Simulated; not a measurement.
`[CH3][Al]([SiH3])[BH]O` + CH₃NH₂ → `C[NH][Al]([CH3])[SiH3]` + `BO`  (cleavage of the Al–B bond)

Program: an electronic-structure code. Geometries: PBE0-D4/def2-TZVP. ΔE: electronic, gas phase. CBS: MP2 limit from def2 TZ/QZ plus the TZ coupled-cluster correction, frozen cores. This one scheme is used for every species. DFT in def2-TZVPP. B3LYP here is the variant with VWN-RPA as its local correlation; programs differ in this. Each species was taken in one conformer, which may not be the lowest.

`[CH3][Al]([SiH3])[BH]O`:

Cartesian coordinates in Å:
```
C 0.110 -2.154 0.896
Al -0.001 -0.274 0.367
Si 0.046 0.301 -2.044
B -0.157 1.480 1.636
O -0.203 2.702 1.054
H 1.055 -2.592 0.554
H -0.686 -2.741 0.426
H 0.045 -2.300 1.977
H 1.290 -0.140 -2.743
H -0.023 1.787 -2.240
H -1.104 -0.259 -2.814
H -0.210 1.512 2.839
H -0.162 2.678 0.092
```

CH₃NH₂:

```xyz
7

C    -0.105   -0.355   -0.431
N    -0.078    0.389    0.817
H     0.629   -0.036   -1.185
H    -1.098   -0.277   -0.878
H     0.069   -1.414   -0.225
H    -0.248    1.372    0.649
H     0.832    0.320    1.254
```

`C[NH][Al]([CH3])[SiH3]`:

Z-matrix (Å, degrees):
```
C
N 1 1.447
H 1 1.097 2 112.4
H 1 1.092 2 109.9 3 119.2
H 1 1.097 2 112.4 3 -121.5
Al 2 1.773 1 129.7 3 -119.3
H 2 1.010 1 111.6 3 60.7
Si 6 2.457 2 117.7 1 0.0
C 6 1.953 2 118.7 1 -180.0
H 8 1.493 6 111.4 2 121.1
H 8 1.494 6 111.4 2 -120.5
H 8 1.492 6 113.9 2 0.3
H 9 1.095 6 111.1 2 -120.8
H 9 1.093 6 112.5 2 0.0
H 9 1.095 6 111.1 2 120.8
```

`BO`:

Z-matrix (Å, degrees):
```
B
O 1 1.348
H 1 1.196 2 116.8
H 1 1.202 2 120.7 3 -180.0
H 2 0.961 1 113.5 3 180.0
```

```tsv
level	ΔE (kJ/mol)	difference from CCSD(T)/CBS
PBE-D4	-130.4	13.2
PBE0-D4	-133.7	9.9
B3LYP-D4	-147.1	-3.5
B2PLYP	-148.7	-5.1
PBE	-127.9	15.7
r2SCAN	-143.6	0.0
PBE0	-131.6	12.0
B3LYP	-143.4	0.2
HF/def2-TZVPP	-150.8	-7.2
SCS-MP2/def2-TZVPP	-153.1	-9.5
CCSD/def2-TZVPP	-144.9	-1.3
CCSD(T)/def2-TZVPP	-144.4	-0.8
HF/def2-QZVPP	-151.4	-7.8
MP2/def2-QZVPP	-154.7	-11.1
HF/CBS(def2)	-151.5	-7.9
MP2/CBS(def2)	-154.2	-10.6
CCSD(T)/CBS	-143.6	0
```

Largest T1 diagnostic among the species: 0.014.

From PBE to PBE0 (25 % exact exchange), in def2-TZVPP and without D4, ΔE moves by −3.6 kJ/mol. The D4 term adds −3.7 kJ/mol with B3LYP and −2.1 kJ/mol with PBE0; it sums over pairs of atoms, weighted by their polarisabilities, and B3LYP, whose exchange is more repulsive, gets the larger term.

CCSD(T)/CBS has its own doubt, a few kJ/mol and more with outer-core shells, so smaller differences from it don't rank the levels.

Wall times of runs on species here (5 to 15 atoms): PBE-D4/def2-TZVPP single point (4 runs), 0.75 to 3.8 s each on 2 to 4 threads; PBE0-D4/def2-TZVPP single point (4 runs), 0.65 to 4.8 s each on 2 to 4 threads; PBE0-D4/def2-TZVP vibrational analysis (3 runs), 13 s to 4.4 min each on 2 to 4 threads; CCSD(T)/def2-QZVPP single point, 37 s on 2 threads; PBE0-D4/def2-TZVP relaxation (4 runs), 3.9 s to 3.3 min each on 2 to 4 threads; CCSD(T)/def2-TZVPP single point (4 runs), 2.5 s to 23 min each on 2 to 4 threads. They ran on Arm Neoverse V1 or Intel Xeon Platinum 8375C (where recorded). Some hosts were shared, and the program was a development build.
